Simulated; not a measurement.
Results of a calculation; reference values are marked as such.
The boron ion B3+, 2 electrons, occupied as 1s1 2s1 (not the ground configuration). Code: a radial shooting solver on a logarithmic mesh with Libxc functionals. Model: non-relativistic Kohn-Sham, MS2 meta-GGA, spin-polarised, spherical densities, point nucleus; open shells are filled with parallel spins first; meta-GGA in the generalised Kohn-Sham scheme.

Radial electron density D(r) = 4 pi r^2 rho(r):

```
   r/bohr * D(r) (the largest magnitude, 2.86, reaches the edge; | marks zero)
  0.01489 | *
  0.01639 | *
  0.01804 |  *
  0.01986 |  *
  0.02186 |   *
  0.02406 |    *
  0.02649 |     *
  0.02916 |      *
  0.03235 |       *
  0.03561 |        *
   0.0392 |          *
  0.04315 |            *
   0.0475 |              *
  0.05228 |                *
  0.05755 |                  *
  0.06335 |                     *
  0.07029 |                         *
  0.07737 |                            *
  0.08517 |                               *
  0.09375 |                                   *
   0.1032 |                                      *
   0.1136 |                                          *
    0.125 |                                             *
   0.1376 |                                                *
   0.1527 |                                                   *
   0.1681 |                                                     *
   0.1851 |                                                      *
   0.2037 |                                                      *
   0.2242 |                                                     *
   0.2468 |                                                   *
   0.2717 |                                                *
   0.2991 |                                           *
   0.3318 |                                      *
   0.3653 |                                *
   0.4021 |                           *
   0.4426 |                      *
   0.4872 |                 *
   0.5363 |              *
   0.5903 |           *
   0.6498 |          *
    0.721 |          *
   0.7936 |           *
   0.8736 |             *
   0.9616 |              *
    1.059 |               *
    1.165 |               *
    1.283 |               *
    1.412 |             *
    1.567 |           *
    1.724 |        *
    1.898 |      *
    2.089 |   *
      2.3 |  *
    2.532 | *
    2.787 |*
    3.068 *
    3.404 *
    3.747 *
    4.124 *
     4.54 *
```

D(r) has 2 maxima, at r = 0.194, 1.14 bohr, and minima at 0.676 bohr, inside which lie 1.03 electrons.

Cost: the calculation behind this took 0.05 s of wall time on one thread (processor not recorded).
